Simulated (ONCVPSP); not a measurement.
**What one change does to a pseudopotential (radon (Rn), ONCV)**

ONCVPSP 4.0.1 input, shortened (lines: element, Z, core and valence counts, functional; n l f; lmax; l rc ep ncon nbas qcut; lloc lpopt rc5 dvloc0; l nproj debl; icmod fcfact rcfact), BLYP, fully relativistic:

```
  Rn 86.00   10    5  -106131      upf
    1    0    2.00
    2    0    2.00
    2    1    6.00
    3    0    2.00
    3    1    6.00
    3    2   10.00
    4    0    2.00
    4    1    6.00
    4    2   10.00
    4    3   14.00
    5    0    2.00
    5    1    6.00
    5    2   10.00
    6    0    2.00
    6    1    4.00
    2
    0    1.30    0.00    4    8   11.20
    1    1.15    0.00    5    9   10.40
    2    1.00    0.00    4    8    9.40
    4    2    0.90    0.00
    0    2    1.90
    1    3    1.10
    2    1    0.60
    3    3.00    1.50
```

Open shells are filled in proportion to 2j + 1.

Change: s: qcut 12; p: qcut 11.2; d: qcut 10.1.

Cutoffs: the cutoffs (Ha) at which the residual kinetic energy of the hardest occupied pseudo-wave falls to 1 and 0.1 mHa per electron; they do not see the model core or the augmentation charge, which bear on the density cutoff. Errors are all-electron minus pseudo energies relative to the spin-unpolarised reference configuration.

Q: What does the change do?

A: The potential gets neither clearly harder nor softer (53 Ha and 184 Ha → 56 Ha and 126 Ha); the errors of the 4 common tests hardly move; neither file shows a bound ghost.

```tsv
quantity	base	changed
cutoff, loose	53 Ha	56 Ha
cutoff, tight	184 Ha	126 Ha
loose cutoff by channel	s 44 Ha, p 53 Ha, d 41 Ha	s 47 Ha, p 56 Ha, d 43 Ha
bound ghosts	none	none
GHOST(+) flags under 300 eV	none	none
error for 5s2 5p6 5d10 6s2 6p6, meV [ΔE -32.33 eV]	-2.2	-2.2
error for 5s2 5p6 5d10 6s2 6p5, meV [ΔE -20.49 eV]	-1.2	-1.2
error for 5s2 5p6 5d10 6s2 6p3, meV [ΔE 29.88 eV]	+1.4	+1.5
error for 5s2 5p6 5d9 6s2 6p6, meV [ΔE 20.36 eV]	-4.3	-4.0
s: phases at 1.32 bohr within 0.05 rad from the reference energy up to (Ha; the scan ends near 5)	to the end of the scan	to the end of the scan
p3/2: phases at 1.17 bohr within 0.05 rad from the reference energy up to (Ha; the scan ends near 5)	to the end of the scan	to the end of the scan
p1/2: phases at 1.17 bohr within 0.05 rad from the reference energy up to (Ha; the scan ends near 5)	to the end of the scan	to the end of the scan
d5/2: phases at 1.02 bohr within 0.05 rad from the reference energy up to (Ha; the scan ends near 5)	to the end of the scan	to the end of the scan
d3/2: phases at 1.02 bohr within 0.05 rad from the reference energy up to (Ha; the scan ends near 5)	to the end of the scan	to the end of the scan
rms error of d²Exc/dni dnj with the model core, mHa	3.56	3.66
```

Two timed runs behind this needed 9.6 s of wall time each, on one thread (processor not recorded).
